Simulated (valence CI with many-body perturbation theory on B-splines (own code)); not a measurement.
# Bk90+: E2, E3, M1, M2 decay

Level of theory: relativistic CI+MBPT: five valence electrons over a frozen Dirac-Fock core [He], radial functions for each j: 11 s, 11 p, 10 d, 8 f, 5 g, 2 h, with the one-electron correlation potential Σ1, the two-electron term Σ2, the three-electron term Σ3, Breit, model QED; selected CI, second order for the rest, scaled by the run's own slope (own B-spline code, finite nucleus).

The last digits are not significant, and no measured levels were compared; by estimate large intervals hold to a few tenths of a per cent, small ones and those within an open d or f shell to about a per cent. Among the levels kept, up to 7600 cm⁻¹ of a level comes from second order outside the variational space, and about a tenth of that is noise between levels of different J, which matters for small intervals.

Lines 51 to 100 of 120 in falling wavelength, among levels below 27291 eV, chosen from the decays that carry over 1 % of a level's rate. Wavelengths and rates use the calculated energies. Electric multipoles are in the length gauge, E1 and E2 with the static RPA response of the core. S is in atomic units (e²a₀⁴ for E2 and M2, e²a₀⁶ for E3), for M1 in squared Bohr magnetons. Weak lines are less certain than strong ones. Lines between different terms over intervals too small for the method are left out, as are lines whose strength nearly cancels. The highest levels of a list are the least certain.

Levels are named by their leading jj configuration (3d3/2^4 stands for four electrons in 3d with j = 3/2), which in mixed levels can hold well under half, so a name can repeat and another be missing. Letters in brackets count levels of one name in rising energy.

```
λ vac (nm)                               Upper                       Lower  Type   A (s⁻¹)  S (a.u.)
   0.08210          (2s^2 2p3/2^2 3p1/2) J=3/2        (2s^2 2p3/2^3) J=3/2    M1  1.04e+12  8.57e-02
   0.08182  (2s^2 2p1/2 2p3/2 3p1/2) J=3/2 [b]  (2s^2 2p1/2 2p3/2^2) J=5/2    E2  7.51e+12  9.83e-06
   0.08171  (2s^2 2p1/2 2p3/2 3p1/2) J=3/2 [b]  (2s^2 2p1/2 2p3/2^2) J=3/2    E2  8.62e+11  1.12e-06
   0.08171  (2s^2 2p1/2 2p3/2 3p1/2) J=3/2 [b]  (2s^2 2p1/2 2p3/2^2) J=3/2    M1  4.87e+11  3.94e-02
   0.08159          (2s^2 2p3/2^2 3p1/2) J=1/2        (2s^2 2p3/2^3) J=3/2    E2  7.08e+12  4.57e-06
   0.08159          (2s^2 2p3/2^2 3p1/2) J=1/2        (2s^2 2p3/2^3) J=3/2    M1  5.36e+11  2.16e-02
   0.07501  (2s^2 2p1/2 2p3/2 3d5/2) J=7/2 [a]  (2s 2p1/2^2 2p3/2^2) J=5/2    E2  1.91e+12  3.24e-06
   0.07493  (2s^2 2p1/2 2p3/2 3p3/2) J=3/2 [b]  (2s^2 2p1/2 2p3/2^2) J=1/2    E2  2.84e+12  2.40e-06
   0.07489  (2s^2 2p1/2 2p3/2 3p3/2) J=5/2 [b]  (2s^2 2p1/2 2p3/2^2) J=1/2    E2  2.93e+12  3.70e-06
   0.07487      (2s 2p1/2^2 2p3/2 3p3/2) J=7/2  (2s 2p1/2^2 2p3/2^2) J=5/2    E2  3.21e+12  5.39e-06
   0.07484  (2s 2p1/2^2 2p3/2 3p3/2) J=1/2 [b]  (2s 2p1/2^2 2p3/2^2) J=3/2    E2  8.98e+12  3.76e-06
   0.07476          (2s^2 2p1/2^2 3p3/2) J=3/2  (2s^2 2p1/2^2 2p3/2) J=3/2    E2  7.34e+12  6.12e-06
   0.07476  (2s^2 2p1/2 2p3/2 3p3/2) J=5/2 [a]  (2s^2 2p1/2 2p3/2^2) J=5/2    E2  1.16e+12  1.45e-06
   0.07474  (2s^2 2p1/2 2p3/2 3p3/2) J=1/2 [a]  (2s^2 2p1/2 2p3/2^2) J=5/2    E2  1.59e+12  6.61e-07
   0.07473          (2s^2 2p3/2^2 3p3/2) J=7/2        (2s^2 2p3/2^3) J=3/2    E2  2.92e+12  4.86e-06
   0.07473          (2s^2 2p3/2^2 3p3/2) J=5/2        (2s^2 2p3/2^3) J=3/2    E2  3.01e+12  3.76e-06
   0.07472          (2s^2 2p3/2^2 3p3/2) J=1/2        (2s^2 2p3/2^3) J=3/2    E2  2.84e+12  1.18e-06
   0.07472  (2s^2 2p1/2 2p3/2 3p3/2) J=3/2 [a]  (2s^2 2p1/2 2p3/2^2) J=5/2    E2  3.92e+12  3.26e-06
   0.07470      (2s^2 2p1/2 2p3/2 3p3/2) J=7/2  (2s^2 2p1/2 2p3/2^2) J=5/2    E2  5.27e+12  8.76e-06
   0.07467  (2s^2 2p1/2 2p3/2 3p3/2) J=5/2 [a]  (2s^2 2p1/2 2p3/2^2) J=3/2    E2  4.65e+12  5.79e-06
   0.07465  (2s^2 2p1/2 2p3/2 3p3/2) J=1/2 [a]  (2s^2 2p1/2 2p3/2^2) J=3/2    E2  4.36e+12  1.81e-06
   0.07463  (2s^2 2p1/2 2p3/2 3p3/2) J=3/2 [a]  (2s^2 2p1/2 2p3/2^2) J=3/2    E2  1.72e+12  1.43e-06
   0.07461      (2s^2 2p1/2 2p3/2 3p3/2) J=7/2  (2s^2 2p1/2 2p3/2^2) J=3/2    E2  5.93e+11  9.80e-07
   0.07438      (2s^2 2p3/2^2 3p3/2) J=3/2 [a]        (2s^2 2p3/2^3) J=3/2    E2  9.52e+12  7.74e-06
   0.07434  (2s^2 2p1/2 2p3/2 3p3/2) J=1/2 [b]  (2s^2 2p1/2 2p3/2^2) J=5/2    E2  9.62e+12  3.90e-06
   0.07425  (2s^2 2p1/2 2p3/2 3p3/2) J=1/2 [b]  (2s^2 2p1/2 2p3/2^2) J=3/2    E2  5.03e+12  2.03e-06
   0.07421      (2s^2 2p3/2^2 3p3/2) J=3/2 [b]        (2s^2 2p3/2^3) J=3/2    E2  7.66e+11  6.16e-07
   0.07283      (2s 2p1/2^2 2p3/2 3d5/2) J=9/2  (2s 2p1/2^2 2p3/2^2) J=5/2    M2  7.01e+11  1.28e-06
   0.07283      (2s 2p1/2^2 2p3/2 3d5/2) J=9/2  (2s 2p1/2^2 2p3/2^2) J=5/2    E3  4.60e+10  1.59e-07
   0.07261  (2s^2 2p1/2 2p3/2 3d5/2) J=7/2 [a]  (2s^2 2p1/2 2p3/2^2) J=3/2    M2  3.86e+11  5.56e-07
   0.07258      (2s^2 2p1/2 2p3/2 3d5/2) J=9/2  (2s^2 2p1/2 2p3/2^2) J=5/2    M2  7.02e+11  1.26e-06
   0.07258      (2s^2 2p1/2 2p3/2 3d5/2) J=9/2  (2s^2 2p1/2 2p3/2^2) J=5/2    E3  4.69e+10  1.58e-07
   0.05700  (2s^2 2p1/2 2p3/2 3p3/2) J=5/2 [a]  (2s^2 2p1/2^2 2p3/2) J=3/2    E2  1.53e+12  4.94e-07
   0.05700  (2s^2 2p1/2 2p3/2 3p3/2) J=5/2 [a]  (2s^2 2p1/2^2 2p3/2) J=3/2    M1  5.88e+11  2.42e-02
   0.05699  (2s^2 2p1/2 2p3/2 3p3/2) J=1/2 [a]  (2s^2 2p1/2^2 2p3/2) J=3/2    E2  3.64e+12  3.91e-07
   0.05698  (2s^2 2p1/2 2p3/2 3p3/2) J=3/2 [a]  (2s^2 2p1/2^2 2p3/2) J=3/2    E2  6.65e+12  1.43e-06
   0.05697      (2s^2 2p1/2 2p3/2 3p3/2) J=7/2  (2s^2 2p1/2^2 2p3/2) J=3/2    E2  7.65e+12  3.28e-06
   0.05688  (2s^2 2p1/2 2p3/2 3p3/2) J=3/2 [b]  (2s^2 2p1/2^2 2p3/2) J=3/2    E2  7.74e+11  1.64e-07
   0.05688  (2s^2 2p1/2 2p3/2 3p3/2) J=3/2 [b]  (2s^2 2p1/2^2 2p3/2) J=3/2    M1  6.28e+11  1.71e-02
   0.05686  (2s^2 2p1/2 2p3/2 3p3/2) J=5/2 [b]  (2s^2 2p1/2^2 2p3/2) J=3/2    E2  6.00e+12  1.91e-06
   0.05678      (2s^2 2p3/2^2 3p3/2) J=3/2 [a]  (2s^2 2p1/2 2p3/2^2) J=1/2    E2  1.35e+12  2.85e-07
   0.05676  (2s^2 2p1/2 2p3/2 3p3/2) J=1/2 [b]  (2s^2 2p1/2^2 2p3/2) J=3/2    E2  4.78e+12  5.03e-07
   0.05675          (2s^2 2p3/2^2 3p3/2) J=7/2  (2s^2 2p1/2 2p3/2^2) J=5/2    E2  3.47e+12  1.46e-06
   0.05675          (2s^2 2p3/2^2 3p3/2) J=7/2  (2s^2 2p1/2 2p3/2^2) J=5/2    M1  5.50e+11  2.98e-02
   0.05675          (2s^2 2p3/2^2 3p3/2) J=5/2  (2s^2 2p1/2 2p3/2^2) J=5/2    E2  5.78e+12  1.82e-06
   0.05675          (2s^2 2p3/2^2 3p3/2) J=1/2  (2s^2 2p1/2 2p3/2^2) J=5/2    E2  8.66e+12  9.10e-07
   0.05670          (2s^2 2p3/2^2 3p3/2) J=7/2  (2s^2 2p1/2 2p3/2^2) J=3/2    E2  6.21e+12  2.60e-06
   0.05670          (2s^2 2p3/2^2 3p3/2) J=5/2  (2s^2 2p1/2 2p3/2^2) J=3/2    E2  3.51e+12  1.10e-06
   0.05669          (2s^2 2p3/2^2 3p3/2) J=1/2  (2s^2 2p1/2 2p3/2^2) J=3/2    M1  5.78e+11  7.82e-03
   0.05667      (2s^2 2p3/2^2 3p3/2) J=3/2 [b]  (2s^2 2p1/2 2p3/2^2) J=1/2    E2  8.29e+12  1.73e-06
```

Timing: the calculation behind this took 4.1 min (wall time) on one thread of Arm Neoverse N1. The host was shared with other jobs, which can slow a run.
